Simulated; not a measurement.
Relaxations of different proposals for one formula. Cu2F2. Multiplicity 1 throughout.

Method: B3LYP (VWN5)-D3(BJ)/def2-TZVP, restricted.

```
                                  start                  first stationary point                                                                                                                         final structure  point group  ΔE (kcal/mol)
-  ------------------------------------  --------------------------------------  --------------------------------------------------------------------------------------------------------------------------------------  -----------  -------------
A  both ligands on one centre, atom Cu1  first-order saddle (C2v; mode on F/Cu)                           planar, 4 bonds (1 Cu with 2 neighbours, 1 Cu with 3 neighbours, 1 F with 1 neighbour, 1 F with 2 neighbours)           Cs            1.4
B                                linear                                 minimum                                                                         planar, 4 bonds (2 Cu with 2 neighbours, 2 F with 2 neighbours)          D2h            0.0
C                   one intended bridge                                 minimum  network as at the start; planar, 4 bonds (1 Cu with 2 neighbours, 1 Cu with 3 neighbours, 1 F with 1 neighbour, 1 F with 2 neighbours)           Cs            1.4
D                               twisted                                 minimum                                                                         planar, 4 bonds (2 Cu with 2 neighbours, 2 F with 2 neighbours)          D2h            0.0
E                              cis-bent      saddle of order 2 (C2v; mode on F)                                                                         planar, 4 bonds (2 Cu with 2 neighbours, 2 F with 2 neighbours)          D2h            0.0
F     two intended bridges, planar ring                                 minimum                                                network as at the start; planar, 4 bonds (2 Cu with 2 neighbours, 2 F with 2 neighbours)          D2h            0.0
G          two intended bridges, folded                                 minimum                                                                         planar, 4 bonds (2 Cu with 2 neighbours, 2 F with 2 neighbours)          D2h            0.0
H                            trans-bent                                 minimum                                                                         planar, 4 bonds (2 Cu with 2 neighbours, 2 F with 2 neighbours)          D2h            0.0
```

A symmetric start tends to keep its symmetry and may stop on a saddle point; such points were followed down their imaginary modes. ΔE is the electronic energy of the final structure above the lowest one found. Bonds are judged by distance (1.2 times the sum of covalent radii, 1.32 for bridging hydrogen, 1.5 where pieces are held stiffly; atoms across a flat four-ring of two O, N, S or halogen bridges, and doubly bridged s-block atoms, are not joined). A few starts can't show that the lowest structure is among them.
B: The run left the line of its start without a push: numerical noise or an electronic solution of lower symmetry bent it.
